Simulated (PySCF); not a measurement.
SMILES CCc1cccc(C)c1 (C9H12), singlet (GFN2-xTB optimised geometry):

```
21

C     -2.144    -2.351    -1.498
C     -1.899    -1.929    -0.048
C     -1.136    -0.635     0.000
C     -1.806     0.581    -0.004
C     -1.096     1.769    -0.003
C      0.287     1.753    -0.001
C      0.977     0.548     0.000
C      2.476     0.525     0.027
C      0.251    -0.635     0.000
H     -1.198    -2.485    -2.018
H     -2.716    -1.589    -2.022
H     -2.696    -3.288    -1.535
H     -1.335    -2.712     0.464
H     -2.859    -1.812     0.460
H     -2.886     0.597    -0.005
H     -1.624     2.712    -0.005
H      0.837     2.684    -0.001
H      2.886     1.395    -0.481
H      2.859    -0.376    -0.448
H      2.830     0.539     1.058
H      0.779    -1.579     0.002
```

Computed with PBE0/def2-SVP (PySCF 2.14.0).

### Question
What are the frontier orbital energies and the dipole moment?

### Answer
HOMO-2 -9.15 eV, HOMO-1 -6.98 eV, HOMO -6.74 eV, LUMO 0.11 eV, LUMO+1 0.16 eV; dipole moment 0.35 D.

On the same geometry PySCF with PBE/def2-SVP gives HOMO-2 -7.67 eV, HOMO-1 -5.94 eV, HOMO -5.73 eV, LUMO -0.79 eV, LUMO+1 -0.74 eV; dipole moment 0.36 D.

Meta-Löwdin charges at PBE0/def2-SVP: C1 -0.29, C2 -0.17, C3 0.02, C4 -0.13, C5 -0.10, C6 -0.13, C7 0.03, C8 -0.31, C9 -0.14, H10 0.10, H11 0.10, H12 0.10, H13 0.10, H14 0.10, H15 0.10, H16 0.11, H17 0.10, H18 0.11, H19 0.11, H20 0.11, H21 0.10.
